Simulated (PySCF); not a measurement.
## How the electrostatic solvation energy scales with the dielectric constant

System: methoxydisilane, CH3O-SiH2-SiH3 (CH8OSi2), singlet, at a GFN2-xTB geometry. Level: PySCF with PBE/6-31G. Sums are taken with unrounded values, so a last digit can differ.

IEF-PCM at a fixed geometry gives E(solvent) - E(gas) = -2.65 kcal/mol in 2-propanol (ε = 19.264). Other solvents: tetrahydrofuran (ε = 7.4257), chloroform (ε = 4.7113), n-hexane (ε = 1.8819).

Estimate the other solvents by scaling with f(ε) = (ε - 1)/(2ε + 1) (Onsager, for a dipole).

f = 0.4621 for 2-propanol; each estimate is -2.65 × f(ε)/0.4621.
| solvent | f(ε) | estimate (kcal/mol) | IEF-PCM run (kcal/mol) |
|---|---|---|---|
| tetrahydrofuran | 0.4054 | -2.33 | -2.27 |
| chloroform | 0.3561 | -2.04 | -1.95 |
| n-hexane | 0.1851 | -1.06 | -0.95 |
The scaling leaves out higher multipoles, the cavity's shape and the solute's polarisation. Cavity and dispersion terms are in neither column.
